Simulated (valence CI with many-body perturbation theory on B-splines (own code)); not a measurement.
# Hs CIV in brief

Calculated by relativistic CI+MBPT: three valence electrons over a frozen Dirac-Fock core [He], radial functions for each j: 11 s, 11 p, 10 d, 8 f, 5 g, 2 h, with the one-electron correlation potential Σ1 (screened to all orders), the two-electron term Σ2, the three-electron term Σ3, Breit, model QED; selected single and double excitations, second order for the rest, scaled by the run's own slope (own B-spline code, finite nucleus).

No measured spectrum was set against this ion. As an estimate, large intervals hold to a few tenths of a per cent, small ones and those within an open d or f shell to about a per cent.

Levels are named by their leading jj configuration (3d3/2^4 stands for four electrons in 3d with j = 3/2), which in mixed levels can hold well under half, so a name can repeat and another be missing.

Rates and lifetimes use the calculated energies. Strong lines usually hold to 10 to 20 %, long lifetimes can be off by a factor of two.

Task: What is the ground level?

Result: (2s^2 2p1/2) J=1/2, composition 100 % 2s2.2p 2P°, g = 0.537.

Task: Where does the other parity begin?

Result: At (2s 2p1/2^2) J=1/2, 4151.4 × 10³ cm⁻¹.

Task: How well does LS coupling describe the low levels?

Result: Among the lowest 20 levels the leading LS term, summed over configurations, holds 77 % on average. For single configurations the figures are 76 % in LS and 99 % in jj coupling. Terms mix most in the J = 1/2 level at 4151.4 × 10³ cm⁻¹, where the leading one holds 46 %.

Task: Among levels below 349850 × 10³ cm⁻¹, which E1 lines absorb most strongly from the ground level?

Result: to (2s^2 3d3/2) J=3/2 at 0.04020 nm, f = 0.406; to (2s 2p1/2 2p3/2) J=3/2 at 0.1257 nm, f = 0.369; to (2s 2p1/2 2p3/2) J=1/2 at 0.1256 nm, f = 0.191.

Task: What is the ionisation energy?

Result: 48095 eV; NIST lists 48100 ± 500 eV (theoretical).

Timing: the calculation behind this took 88 s of wall time on one thread of Arm Neoverse V1. The host was shared, so the time is rough.
